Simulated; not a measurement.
Name a neutral molecule of B, C, F and H with LUMO energy (B3LYP/def2-TZVPP) between -2.35 and -2.05 eV and LUMO energy (PBE/def2-TZVPP) between -3.10 and -2.80 eV (PBE0-D4/def2-TZVP geometry).

`BC1=CC1F` (-2.19 eV, -2.91 eV); `BB(C)F` (-2.19 eV, -3.00 eV); `B/C=C/CF` (-2.22 eV, -2.98 eV); `C=C(F)BC` (-2.19 eV, -2.93 eV); `B/C=C(/B)CF` (-2.28 eV, -3.02 eV); `BB(F)/C=C/C` (-2.07 eV, -2.89 eV). Other molecules can fit too; these were computed, each in one conformer that needn't be the lowest.

B3LYP here is the variant with VWN-RPA as its local correlation; programs differ in this.

Wall-clock times of runs on species here: PBE0-D4/def2-TZVP vibrational analysis (3 runs), 59 s to 2.3 min each. They ran on 2 to 4 threads of various AMD EPYC, Arm Neoverse and Intel Xeon processors. Shared hosts; development build.
